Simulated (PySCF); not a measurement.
# Steps of a relaxation of [La(MeCN)]3+

[La(MeCN)]3+ (singlet). PySCF 2.14.0, RKS PBE0, La lcecp-1-SVP with ECP46, N def2-SVP, C def2-SVP, H def2-SVP; non-relativistic Hamiltonian with scalar-relativistic core potentials where named; density fitting; no spin-orbit coupling. Origin of the start: template. Columns: position (Å) and force (eV/Å). Energies are counted from the last step; some of the 6 steps are shown. Forces carry noise of the integration grid, about 0.01 to 0.03 eV/Å.

Run from Python with OMP_NUM_THREADS=2. Where DIIS fails, smearing, a level shift and second-order steps follow.
It took 20 s on 2 threads of AMD EPYC 7R43 64-Core Processor (Zen 3) (shared host), from the converged density of the start.

```xyz
7
step 0  E = 0.603 eV
La    0.0000    0.0000   -0.8996     0.00    0.00    2.44
N     0.0000    0.0000    1.7204     0.00    0.00   -4.12
C     0.0000    0.0000    2.8804     0.00    0.00    2.92
C    -0.0001    0.0000    4.3404     0.00    0.00   -1.75
H    -1.0277    0.0000    4.7037    -0.61    0.00    0.17
H     0.5138   -0.8900    4.7037     0.31   -0.53    0.17
H     0.5138    0.8900    4.7037     0.31    0.53    0.17
```

```xyz
7
step 2  E = 0.025 eV
La    0.0000    0.0000   -0.5871     0.00    0.00   -0.24
N     0.0000    0.0000    1.6665     0.00    0.00    1.28
C     0.0000    0.0000    2.8637     0.00    0.00   -1.48
C    -0.0001    0.0000    4.2522     0.00    0.00    1.06
H    -1.0575    0.0000    4.6525     0.40    0.00   -0.21
H     0.5287   -0.9158    4.6525    -0.20    0.34   -0.21
H     0.5287    0.9158    4.6525    -0.20   -0.34   -0.21
```

```xyz
7
step 3  E = 0.003 eV
La    0.0000    0.0000   -0.6114     0.00    0.00    0.19
N     0.0000    0.0000    1.6766     0.00    0.00    0.10
C     0.0000    0.0000    2.8644     0.00    0.00   -0.33
C    -0.0001    0.0000    4.2675     0.00    0.00    0.22
H    -1.0508    0.0000    4.6518     0.13    0.00   -0.06
H     0.5253   -0.9100    4.6519    -0.06    0.11   -0.06
H     0.5253    0.9100    4.6519    -0.06   -0.11   -0.06
```

Problem. Where does the relaxation end?

Solution. It converges at step 5 in C3v:
```xyz
7
step 5  E = 0
La    0.0000    0.0000   -0.5977
N     0.0000    0.0000    1.6780
C     0.0000    0.0000    2.8633
C    -0.0001    0.0000    4.2679
H    -1.0479    0.0000    4.6470
H     0.5238   -0.9075    4.6471
H     0.5239    0.9074    4.6471
```

Problem. How did the contacts change?

Solution. 
```
      contact  start (Å)  end (Å)
La1–N2 (MeCN)      2.620    2.276
```
